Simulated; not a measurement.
`B[SiH](Cl)O[SiH3]` + `CC` → `CC[SiH](Cl)O[SiH3]` + BH₃ at 500 K and 1 bar (formal exchange of groups at the Si–B bond).

Calculated with an electronic-structure code (gas phase, PBE0-D4/def2-TZVP geometries, no zero-point term in ΔE). CBS: MP2 limit from def2 TZ/QZ plus the TZ coupled-cluster correction, frozen cores. This one scheme is used for every species. One conformer a species, not always the lowest.

```csv
species,CCSD(T)/CBS energy (Eh),H − E (kJ/mol),S (J/(mol·K))
`B[SiH](Cl)O[SiH3]`,-1141.61292,215.7,481.6
`CC`,-79.71954,220.5,259.9
`CC[SiH](Cl)O[SiH3]`,-1194.79013,343.9,521.8
BH₃,-26.55200,86.8,208.8
```

H − E and S are ideal-gas, rigid-rotor, harmonic terms from PBE0-D4/def2-TZVP, for one conformer and one mirror image of each species. 1 Eh = 2625.50 kJ/mol, R = 8.31446 J/(mol·K).

**Question.** By hand: ΔE, ΔH, ΔS and ΔG.

**Answer.** ΔE = (-1194.79013) + (-26.55200) − (-1141.61292) − (-79.71954) = -0.00967 Eh = -25.4 kJ/mol. Δ(H − E) = 343.9 + 86.8 − 215.7 − 220.5 = -5.5, so ΔH = -30.9 kJ/mol. ΔS = 521.8 + 208.8 − 481.6 − 259.9 = -10.9 J/(mol·K). ΔG = -30.9 − 500 × (-10.9)/1000 = -25.4 kJ/mol.

**Question.** By hand: the equilibrium constant, and the temperature at which ΔG would vanish if ΔH and ΔS stayed fixed.

**Answer.** log₁₀ K = −ΔG/(RT ln 10) = 2.7. ΔG = 0 at ΔH/ΔS = 2835 K, far beyond where these terms or the molecules hold.

The number of gas molecules stays the same, so ΔS is small and ΔH decides. A doubt of 5 kJ/mol in ΔE shifts log₁₀ K by 0.5 here. Other conformers and mirror images would add mixing entropy, several J/(mol·K) or more a flexible species. Modes under 60 cm⁻¹, often nearly free rotors, make the harmonic entropy too high. These are equilibria of isolated gas molecules and say nothing of rates. Largest T1 diagnostic: 0.011 (customary marks: 0.02 for closed shells, 0.045 for open ones).

Wall-clock times of runs on species here (4 to 15 atoms): PBE0-D4/def2-TZVP relaxation (4 runs), 2 s to 3 min each on 2 to 4 threads, plus one NVIDIA H100 GPU for one of the runs; PBE0-D4/def2-TZVP vibrational analysis (4 runs), 3.5 s to 5.3 min each on 2 to 4 threads, plus one NVIDIA H100 GPU for one of the runs. The processor was Arm Neoverse V2 (where recorded). Some hosts and some GPUs were shared, and the program was a development build.
